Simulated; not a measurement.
Tc+, 42 electrons, occupied as [Kr] 4d3 5s1 4f2 (not the ground configuration). Calculated with a radial shooting solver on a logarithmic mesh with Libxc functionals: scalar-relativistic Kohn-Sham, exchange-only B88, spin-unpolarised, spherical densities, finite nucleus; Fermi nuclear charge, rms radius 4.4112 fm.

Normalised radial functions P(r) = r R(r), r in bohr:

r	4p	4d	5s
0.001167	0.0007	0.0000	0.0170
0.001359	0.0009	0.0000	0.0195
0.001594	0.0013	0.0000	0.0224
0.001856	0.0017	0.0000	0.0256
0.002178	0.0022	0.0000	0.0294
0.002536	0.0029	0.0000	0.0334
0.002976	0.0039	0.0000	0.0381
0.003464	0.0051	0.0000	0.0430
0.004065	0.0068	0.0000	0.0487
0.004733	0.0089	0.0001	0.0545
0.005554	0.0118	0.0001	0.0610
0.006466	0.0154	0.0002	0.0674
0.007588	0.0204	0.0003	0.0743
0.008833	0.0266	0.0004	0.0806
0.01028	0.0345	0.0006	0.0865
0.01207	0.0451	0.0010	0.0916
0.01405	0.0580	0.0015	0.0950
0.01649	0.0749	0.0024	0.0962
0.01919	0.0948	0.0036	0.0943
0.02252	0.1202	0.0055	0.0880
0.02622	0.1489	0.0082	0.0771
0.03077	0.1839	0.0124	0.0597
0.03582	0.2208	0.0182	0.0368
0.04204	0.2621	0.0269	0.0063
0.04894	0.3008	0.0386	-0.0279
0.05743	0.3366	0.0556	-0.0671
0.06686	0.3601	0.0774	-0.1039
0.07783	0.3664	0.1059	-0.1354
0.09134	0.3458	0.1439	-0.1562
0.1063	0.2930	0.1880	-0.1576
0.1248	0.1968	0.2417	-0.1340
0.1453	0.0673	0.2972	-0.0852
0.1705	-0.1006	0.3548	-0.0091
0.1984	-0.2720	0.4016	0.0773
0.2329	-0.4356	0.4319	0.1654
0.2711	-0.5415	0.4320	0.2255
0.3182	-0.5652	0.3908	0.2416
0.3704	-0.4815	0.3050	0.1983
0.4312	-0.2902	0.1725	0.0974
0.506	0.0065	-0.0115	-0.0537
0.5891	0.3358	-0.2146	-0.2072
0.6913	0.6699	-0.4357	-0.3343
0.8048	0.9164	-0.6277	-0.3823
0.9444	1.0536	-0.7837	-0.3287
1.099	1.0503	-0.8672	-0.1774
1.29	0.9245	-0.8776	0.0584
1.502	0.7325	-0.8191	0.3071
1.763	0.5096	-0.7027	0.5369
2.052	0.3210	-0.5623	0.6794
2.408	0.1726	-0.4079	0.7241
2.803	0.0830	-0.2747	0.6691
3.263	0.0341	-0.1674	0.5452
3.83	0.0110	-0.0878	0.3835
4.458	0.0031	-0.0417	0.2399
5.232	0.0006	-0.0162	0.1257
6.091	0.0001	-0.0055	0.0578
7.148	0.0000	-0.0014	0.0210
8.321	0.0000	-0.0003	0.0064
9.765	0.0000	0.0000	0.0014
11.37	0.0000	0.0000	0.0003
13.34	0.0000	0.0000	0.0000
15.53	0.0000	0.0000	0.0000
18.22	0.0000	0.0000	0.0000
21.22	0.0000	0.0000	0.0000

4p: eigenvalue -67.944 eV, 2 radial nodes at r = 0.155, 0.504 bohr, <r> = 1.15 bohr, 90 % of the charge inside 1.69 bohr. 4d: eigenvalue -27.106 eV, 1 radial node at r = 0.501 bohr, <r> = 1.49 bohr, 90 % of the charge inside 2.30 bohr. 5s: eigenvalue -18.967 eV, 4 radial nodes at r = 0.0433, 0.173, 0.480, 1.24 bohr, <r> = 2.63 bohr, 90 % of the charge inside 3.79 bohr.

Run time: the run behind this needed 0.1 s of wall time on one thread (processor not recorded).
